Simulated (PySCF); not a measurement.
Ge(F)(Me)(Vi)2, C₅H₉FGe, SMILES [Ge]([CH]=C)([CH]=C)([CH3])[F] (GFN2-xTB optimised geometry):

```
16

C     -1.246     1.894     0.832
C     -0.399     1.314     0.000
Ge     0.004    -0.618     0.000
C     -0.432    -1.592    -1.676
F      1.792    -0.618     0.000
C     -0.440    -1.548     1.682
C     -1.277    -2.567     1.772
H     -1.787     1.328     1.575
H     -1.441     2.957     0.811
H      0.131     1.908    -0.733
H     -0.043    -2.605    -1.624
H      0.026    -1.089    -2.523
H     -1.505    -1.631    -1.832
H      0.063    -1.184     2.569
H     -1.489    -3.059     2.710
H     -1.792    -2.957     0.908
```

Calculation: CAM-B3LYP/def2-TZVP (PySCF 2.14.0).

**Question.** What are the frontier orbital energies and the dipole moment?

**Answer.** HOMO-2 -9.88 eV, HOMO-1 -9.56 eV, HOMO -9.43 eV, LUMO 0.40 eV, LUMO+1 0.82 eV; dipole moment 2.94 D.

On the same geometry PySCF 2.14.0 with PBE/def2-TZVP gives HOMO-2 -7.21 eV, HOMO-1 -6.96 eV, HOMO -6.90 eV, LUMO -1.70 eV, LUMO+1 -1.36 eV; dipole moment 2.72 D.

Meta-Löwdin charges at CAM-B3LYP/def2-TZVP: C1 -0.22, C2 -0.32, Ge3 1.05, C4 -0.56, F5 -0.55, C6 -0.32, C7 -0.22, H8 0.12, H9 0.12, H10 0.13, H11 0.13, H12 0.14, H13 0.13, H14 0.13, H15 0.12, H16 0.12.
